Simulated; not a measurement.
The numbers below are computed, except where a source is named.
Correlation energies from several functionals, in hartree. Species: Mg [Ne] 3s2; Mc [Rn] 5f14 6d10 7s2 7p3. Level of theory: non-relativistic Kohn-Sham, PBE, spin-polarised, spherical densities, point nucleus (a radial shooting solver on a logarithmic mesh with Libxc functionals). Every spin shell is full or empty, so the densities are truly spherical. Functionals are evaluated on that one density, not self-consistently.

| functional | Mg | Mc |
|---|---|---|
| PW92 | -0.88764 | -12.518 |
| VWN5 | -0.89176 | -12.566 |
| PZ | -0.88505 | -12.535 |
| Wigner | -0.60477 | -6.1785 |
| Chachiyo | -0.87049 | -12.395 |
| PBE | -0.40910 | -7.6186 |
| PBEsol | -0.48341 | -8.4608 |
| LYP | -0.46060 | -6.3906 |
| PW91 | -0.44865 | -8.1368 |
| OP (B88) | -0.44382 | -6.3060 |
| revTPSS | -0.42696 | -7.6634 |
| SCAN | -0.41072 | -7.6690 |
| r2SCAN | -0.41384 | -7.6711 |
| B95 | -0.46904 | -9.5406 |
| Tao-Mo | -0.36884 | -7.4853 |

Of two timed runs behind this, the shorter took 0.21 s of wall time and the longer 0.56 s, on one thread (processor not recorded).
